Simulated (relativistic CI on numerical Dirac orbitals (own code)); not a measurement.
Line list: Forbidden lines, Mt XXXV

Computed by Dirac-Coulomb-Breit CI, separate exchange-only KLI orbitals for each configuration, a model potential for QED, unscaled Slater integrals (own radial code, finite nucleus).

Configurations in the expansion (outside the closed core [Kr] 4d10 4f14): 5s2 5p6 5d7, 5s2 5p6 5d6 5f, 5s2 5p5 5d8, 5s2 5p4 5d9, 5s2 5p6 5d6 6s, 5s2 5p6 5d6 5g, 5s 5p6 5d8, 5s2 5p6 5d5 5f 6s, 5s2 5p6 5d6 6p, 5s2 5p6 5d5 6s2, 5p6 5d9, 5s2 5p6 5d6 6d, 5s2 5p6 5d5 6p2, 5s 5p5 5d9, 5s2 5p6 5d6 7s, 5s 5p6 5d7 6s. Levels of other configurations are missing.

```csv
λ vac (Å),Lower,Upper,Type,A (s⁻¹),gf,Branching (%)
304.29,5s2 5p6 5d7 4P_5/2 [7],5s2 5p6 5d7 2D_5/2 [18],M1,1.49e+05,1.24e-05,30.6
324.04,5s2 5p6 5d7 2D_5/2 [3],5s2 5p6 5d7 2D_3/2 [12],M1,9.78e+04,6.16e-06,70.7
335.84,5s2 5p6 5d7 4F_7/2 [4],5s2 5p6 5d7 2G_7/2 [17],M1,1.12e+05,1.52e-05,28.8
340.43,5s2 5p6 5d7 2F_5/2 [11],5s2 5p6 5d7 2D_5/2 [18],M1,1.44e+05,1.50e-05,29.6
343.99,5s2 5p6 5d7 4F_9/2 [1],5s2 5p6 5d7 2H_11/2 [9],M1,1.96e+04,4.17e-06,96.3
351.13,5s2 5p6 5d7 4F_5/2 [13],5s2 5p6 5d7 2D_3/2 [19],M1,5.93e+05,4.38e-05,61.1
358.84,5s2 5p6 5d7 4F_9/2 [5],5s2 5p6 5d7 2G_7/2 [17],M1,1.52e+05,2.35e-05,39.0
362.28,5s2 5p6 5d7 4P_3/2 [14],5s2 5p6 5d7 2D_3/2 [19],M1,3.07e+05,2.42e-05,31.6
364.28,5s2 5p6 5d7 4F_9/2 [5],5s2 5p6 5d7 2H_9/2 [16],M1,2.18e+05,4.34e-05,56.9
373.19,5s2 5p6 5d6 5f 4H°_11/2 [25],5s2 5p6 5d6 5f 4H°_13/2 [76],M1,8.31e+04,2.43e-05,46.8
374.23,5s2 5p6 5d7 4F_9/2 [1],5s2 5p6 5d7 4F_9/2 [5],M1,2.26e+05,4.75e-05,99.7
374.85,5s2 5p6 5d7 4F_7/2 [4],5s2 5p6 5d7 4F_5/2 [13],M1,5.94e+05,7.51e-05,82.1
379.18,5s2 5p6 5d7 2D_5/2 [3],5s2 5p6 5d7 2F_5/2 [11],M1,8.08e+04,1.05e-05,82.5
385.60,5s2 5p6 5d7 2P_1/2 [8],5s2 5p6 5d7 4P_1/2 [15],M1,3.49e+05,1.56e-05,75.2
389.08,5s2 5p6 5d7 2D_5/2 [3],5s2 5p6 5d7 2F_7/2 [10],M1,3.12e+04,5.67e-06,62.8
394.54,5s2 5p6 5d7 4P_3/2 [6],5s2 5p6 5d7 4P_3/2 [14],M1,3.01e+05,2.81e-05,49.8
397.83,5s2 5p6 5d7 2P_3/2 [2],5s2 5p6 5d7 2P_1/2 [8],M1,2.67e+05,1.27e-05,99.5
398.37,5s2 5p6 5d7 2H_11/2 [9],5s2 5p6 5d7 2H_9/2 [16],M1,1.30e+05,3.10e-05,33.9
401.81,5s2 5p6 5d7 2D_3/2 [12],5s2 5p6 5d7 2D_5/2 [18],M1,1.03e+05,1.50e-05,21.2
402.13,5s2 5p6 5d7 2P_3/2 [2],5s2 5p6 5d7 4P_5/2 [7],M1,1.07e+05,1.56e-05,49.9
403.01,5s2 5p6 5d7 4F_9/2 [1],5s2 5p6 5d7 4F_7/2 [4],M1,3.59e+05,7.00e-05,90.9
403.92,5s2 5p6 5d7 4P_5/2 [7],5s2 5p6 5d7 4P_3/2 [14],M1,2.85e+05,2.78e-05,47.1
408.67,5s2 5p6 5d7 4P_3/2 [6],5s2 5p6 5d7 4F_5/2 [13],M1,7.77e+04,1.17e-05,10.7
411.45,5s2 5p6 5d6 5f 4H°_13/2 [33],5s2 5p6 5d6 5f 4H°_13/2 [76],M1,8.33e+04,2.96e-05,46.9
411.88,5s2 5p6 5d7 2P_3/2 [2],5s2 5p6 5d7 4P_3/2 [6],M1,1.73e+05,1.76e-05,47.8
413.88,5s2 5p6 5d7 2F_7/2 [10],5s2 5p6 5d7 2G_7/2 [17],M1,6.06e+04,1.24e-05,15.6
415.70,5s2 5p6 5d6 5f 4I°_15/2 [39],5s2 5p6 5d6 5f 2K°_15/2 [108],M1,1.43e+05,5.93e-05,78.2
436.99,5s2 5p6 5d7 2D_5/2 [3],5s2 5p6 5d7 4P_5/2 [7],M1,1.05e+05,1.81e-05,49.1
448.53,5s2 5p6 5d7 2D_5/2 [3],5s2 5p6 5d7 4P_3/2 [6],M1,1.89e+05,2.28e-05,52.2
497.83,5s2 5p6 5d7 2D_5/2 [3],5s2 5p6 5d7 4F_7/2 [4],M1,3.57e+04,1.06e-05,9.0
```

Terms are leading LS components. Brackets give the number of a level in order of energy, since labels repeat. The list gives strong lines, with weight on those to low levels, among the lowest 200 of 2889 levels, so that lines to higher ones, which can be the strongest, are missing. Levels whose partners in the same complex of configurations lie outside the list can be far off, and so can their lines. Rates are taken at the computed energies, electric ones in the length gauge.

At this charge energies of transitions that change n are usually good to better than 1 %, and those within a shell (Δn = 0) to a few per cent. Terms inside the open d or f shell come out 10 to 20 % too wide with unscaled integrals.

LS names give the leading component of a level, which can be under half, so a name can repeat, a term be missing and a line seem to break the LS rules.

Time and hardware: the run behind this took 3.8 s on one thread (processor not recorded).
